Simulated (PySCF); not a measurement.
## Frontier orbitals and the lowest excitations

2,2,4,4,5,5-hexamethyl-1,3,2,4,5-diselenatrisilolane, C6H18Se2Si3.
Numbering: `[CH3:1][Si:2]1([CH3:3])[Se:4][Si:5]([CH3:6])([CH3:7])[Si:8]([CH3:9])([CH3:10])[Se:11]1` (hydrogens: H12, H13, H14 on C1; H15, H16, H17 on C3; H18, H19, H20 on C6; H21, H22, H23 on C7; H24, H25, H26 on C9; H27, H28, H29 on C10)

Geometry (PBE0-D3(BJ)/def2-SVP, Å), atoms numbered from 1 in this order:
```
atom  x, y, z in Å
C1     3.122   -0.642   -1.457
Si2    2.177   -0.245    0.113
C3     3.351   -0.143    1.570
Se4    1.144    1.790   -0.210
Si5   -0.989    1.214    0.447
C6    -2.128    2.504   -0.316
C7    -1.131    1.211    2.320
Si8   -1.150   -0.947   -0.429
C9    -0.971   -0.950   -2.300
C10   -2.648   -1.948    0.112
Se11   0.675   -1.922    0.589
H12    3.834    0.165   -1.692
H13    2.437   -0.762   -2.308
H14    3.685   -1.579   -1.328
H15    2.811    0.139    2.485
H16    4.128    0.613    1.376
H17    3.843   -1.115    1.735
H18   -1.888    3.509    0.064
H19   -2.029    2.519   -1.412
H20   -3.176    2.283   -0.061
H21   -0.846    2.191    2.733
H22   -2.164    0.985    2.633
H23   -0.464    0.445    2.743
H24   -1.879   -0.541   -2.773
H25   -0.809   -1.972   -2.675
H26   -0.117   -0.323   -2.599
H27   -3.567   -1.513   -0.311
H28   -2.739   -1.960    1.208
H29   -2.569   -2.989   -0.239
```

Theory: TDDFT B3LYP/def2-SVPD, vertical, gas phase, core orbitals frozen in the response in PySCF. Relativistic effects, spin–orbit coupling among them, are left out although an element past zinc is present.

Frontier orbitals with the atoms that hold most of them (Löwdin shares over 4%, at most four atoms; ? is withheld):

```tsv
orbital	ε (eV)	atoms
HOMO-3	-7.51	Se11 46%, Se4 27%, Si2 7%, Si8 6%
HOMO-2	-7.32	Se4 28%, Si5 18%, Si8 17%, Se11 9%
HOMO-1	-6.39	?
HOMO	?	Se4 37%, Se11 28%, Si5 9%, Si8 8%
LUMO	-0.62	?
LUMO+1	-0.09	Se4 20%, Se11 19%, Si2 5%, Si5 5%
LUMO+2	0.13	Se11 19%, Se4 16%, Si8 10%, Si5 10%
```

(1) Give the leading atoms of the HOMO-1.

(2) Which atoms hold the LUMO, and with what shares?

(3) What is the HOMO energy, and the HOMO–LUMO gap?

Results:

(1) Se11 (bonded to 2 Si) 39%; Se4 (bonded to 2 Si) 31%; Si2 (bonded to 2 C and 2 Se) 6%; C1 (bonded to Si and 3 H) 4%. By element: selenium 70%, silicon 6% or more, carbon 4% or more.

(2) Se11 (bonded to 2 Si) 18%; Se4 (bonded to 2 Si) 17%; Si5 (bonded to 2 C, Se and Si) 12%; Si8 (bonded to 2 C, Se and Si) 12%. By element: selenium 35%, silicon 24% or more.

(3) ε(HOMO) = -6.16 eV; the gap is 5.54 eV (0.2037 hartree).

**Question.** The HOMO–LUMO gap is 5.54 eV. Where does the response calculation put the lowest singlet, and from which orbitals?

**Answer.** S1 is at 4.64 eV (f = 0.0078), 0.90 eV below the gap, made of HOMO→LUMO (96%). 

**Question.** Give energy, strength and leading configuration of S1, S2 and S3, and follow the Löwdin shares of the leading atoms from the occupied to the empty orbital.

**Answer.** 
- S1 (4.64 eV, f 0.0078), HOMO→LUMO (96%): Se4 37% → 17%, Se11 28% → 18%
- S2 (4.85 eV, f 0.0005), HOMO-1→LUMO (95%): Se11 39% → 18%, Se4 31% → 17%
- S3 (5.30 eV, f 0.013), HOMO→LUMO+1 (89%): Se4 37% → 20%, Se11 28% → 19%

Löwdin shares depend on the basis, the more so with diffuse functions.

One conformer stands for the species.

The TDDFT B3LYP/def2-SVPD run behind this (29 atoms in its input) took 5.8 min of wall time on one thread of Arm Neoverse V1, with a peak memory of 2.7 GiB. The host was shared, so the time is rough.
